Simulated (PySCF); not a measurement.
**`C[C@@H](F)[C@@H](CO)C(F)F`, C5H9F3O**

Cartesian coordinates in Å; atom numbers follow the order of the lines, from 1:
```xyz
18

C    -2.021   -0.668   -0.166
C    -0.903    0.235   -0.652
F    -1.436    1.473   -0.985
C     0.191    0.475    0.397
C     0.820   -0.847    0.888
O     1.085   -1.760   -0.141
C     1.255    1.408   -0.182
F     2.134    1.785    0.778
F     1.997    0.780   -1.132
H    -2.832   -0.649   -0.889
H    -1.653   -1.684   -0.073
H    -2.401   -0.324    0.793
H    -0.465   -0.158   -1.578
H    -0.245    0.997    1.254
H     1.729   -0.611    1.457
H     0.120   -1.352    1.558
H     1.784   -1.411   -0.706
H     0.833    2.318   -0.632
```

Theory: GIAO B3LYP/pcSseg-1 magnetisability, rotational g tensor and spin-rotation constants, non-relativistic, gas phase in PySCF. Geometry: GFN2-xTB.

(1) Give the nuclear spin-rotation constants along the inertial axes (H = +C I·J) beside the isotropic shieldings.

Results:

(1) Rotational constants 1.9534, 1.2875, 0.9761 GHz. A star marks the isotopologue with that one atom substituted, in its own axes.
```csv
atom,isotope,Caa (kHz),Cbb (kHz),Ccc (kHz),mean (kHz),σ (ppm)
F3,19F,0.795,0.709,0.456,0.653,389.3
F8,19F,1.806,1.691,0.473,1.323,313.3
F9,19F,1.125,1.476,0.794,1.132,324.0
H10,1H,-0.016,-0.126,-0.084,-0.075,30.0
H11,1H,-0.198,0.026,-0.110,-0.094,30.0
H12,1H,-0.205,-0.152,0.020,-0.112,30.6
H13,1H,-0.167,-0.143,0.065,-0.082,26.6
H14,1H,-0.233,-0.140,0.023,-0.117,30.3
H15,1H,0.074,-0.114,-0.086,-0.042,27.1
H16,1H,-0.059,-0.091,-0.053,-0.068,27.9
H17,1H,-0.137,-0.146,-0.062,-0.115,30.9
H18,1H,-0.172,0.097,-0.095,-0.056,25.1
C1,13C*,0.290,0.198,0.158,0.215,159.8
C2,13C*,0.579,0.234,0.303,0.372,88.2
C4,13C*,0.413,0.286,0.195,0.298,123.4
C5,13C*,0.488,0.290,0.169,0.316,118.9
O6,17O*,-0.135,-0.095,-0.084,-0.105,303.3
C7,13C*,0.618,0.421,0.282,0.440,55.4
```
For the geometry as given, no vibrational averaging.

Time and hardware: the PySCF run behind this (18 atoms in its input) took 44 s (wall time) on one thread of Arm Neoverse V1, with a peak memory of 0.88 GiB. The host was shared with other jobs, which can slow a run.
